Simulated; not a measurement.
Input (RI-MP2/aug-cc-pV(Q+d)Z): A basis named .json is the Basis Set Exchange file of that set.

Input:
```yaml
crystal:
  periodic: [false, false, false]
  atoms:
    - {symbol: Si, position_ang: [-0.24675166, -0.31480560, 0.45207189]}
    - {symbol: H, position_ang: [-0.98134586, -1.21116338, -0.55911929]}
    - {symbol: F, position_ang: [0.49287435, 0.62427130, -0.64109857]}
basis:
  gaussian:
    orbitals: aug-cc-pV_Q+d_Z.json
    fitting: {mean_field: def2-universal-jkfit, correlation: aug-cc-pVQZ-RIFIT.json}
magnetization: {spin_polarized: true, initial_magnetization: 2}
correlation: {method: mp2, electrons: outside_noble_gas}
```

End of the output:

```
WARN dft: RAYON_NUM_THREADS=1 ignored (pool sized by the plan → 1); use --threads N
Functional definition: HF
integrals: 0.13 GiB planned
223 factors; integrals over basis functions are off by at most 6.6e0 eV
442 factors; integrals over basis functions are off by at most 7.1e-1 eV
mean field: 0.47 GiB planned
mean field evaluation 1: about -10582.7617 eV, gradient 1.8e1 eV
mean field evaluation 2: about -10584.0136 eV, gradient 1.3e1 eV
mean field evaluation 4: about -10584.6468 eV, gradient 1.2e0 eV
mean field evaluation 8: about -10584.6908 eV, gradient 2.1e-6 eV
mean field -10584.69078194 eV, -388.9802116751 hartree, gradient 2.1e-6 eV, S^2 2.007966; 0 other end points of the search recorded, 0 dependent functions left out
6 core orbitals not correlated
reference -10584.69078194 eV, -388.9802116751 hartree; 7, 5 occupied and 202, 204 virtual orbitals, 442 factors
second order -9.98240224 eV of doubles, -0.00000000 eV of singles
Total energy: -10594.67318417 eV, -389.3470581909 hartree
```
